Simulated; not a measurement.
C₄H₁₂F₄S₂Sn⁻, that is trans-Sn(SMe2)2F4 with one electron more. Total charge -1; doublet. Geometry PBE-D4/def2-SVP, that of the neutral singlet; atoms count from 1.

Cartesian coordinates in Å:
```
Sn 0.001 0.003 0.002
S 1.158 -0.614 2.305
C 0.075 0.439 3.330
C 2.603 0.475 2.068
H 0.000 1.432 2.845
H 0.479 0.496 4.358
H -0.921 -0.043 3.316
H 2.239 1.464 1.728
H 3.180 0.534 3.010
H 3.202 0.016 1.259
S -1.160 0.611 -2.301
C -2.604 -0.482 -2.069
C -0.075 -0.436 -3.330
H -2.238 -1.471 -1.733
H -3.181 -0.538 -3.011
H -3.203 -0.026 -1.258
H 0.002 -1.430 -2.850
H -0.481 -0.489 -4.359
H 0.919 0.049 -3.316
F -0.252 -1.897 -0.566
F 0.254 1.903 0.568
F 1.782 0.030 -0.886
F -1.779 -0.026 0.890
```

In the def2 sets Sn takes a core potential; there is no spin–orbit coupling. The highest occupied level of the charge -1 doublet lies above zero (up to 2.06 eV). By energy differences it is unbound by 0.26 eV (vertical, against the charge 0 singlet, at PBE0-D4/def2-SVP) and held by the finite basis.

(1) Estimate the Mulliken populations from the PBE0/def2-SVP orbitals of the program.

(2) Where does the spin sit?

(3) And the Mayer bond orders between heavy atoms (over 0.3)?

Results:

(1) 
```tsv
atom	charge (e)	spin (α − β)
Sn1	0.98	0.57
S2	-0.16	0.07
C3	-0.15	-0.02
C4	-0.15	-0.02
H5	0.10	0.01
H6	0.04	0.00
H7	0.09	0.01
H8	0.10	0.01
H9	0.04	0.00
H10	0.09	0.01
S11	-0.16	0.07
C12	-0.15	-0.02
C13	-0.15	-0.02
H14	0.10	0.01
H15	0.04	0.00
H16	0.09	0.01
H17	0.10	0.01
H18	0.04	0.00
H19	0.09	0.01
F20	-0.50	0.06
F21	-0.49	0.06
F22	-0.51	0.07
F23	-0.51	0.07
```
Mulliken values depend strongly on the basis.

(2) Summed by element: Sn 0.57, S 0.14, C -0.07, H 0.09, F 0.26, of 1 unpaired in all. Largest on single atoms: Sn1 0.57, S2 0.07, S11 0.07.

(3) Sn1–F20 0.68 (2.00 Å); Sn1–F21 0.68 (2.00 Å); Sn1–F22 0.70 (1.99 Å); Sn1–F23 0.70 (1.99 Å); S2–C3 0.99 (1.83 Å); S2–C4 0.99 (1.83 Å); S11–C12 0.99 (1.83 Å); S11–C13 0.99 (1.83 Å).
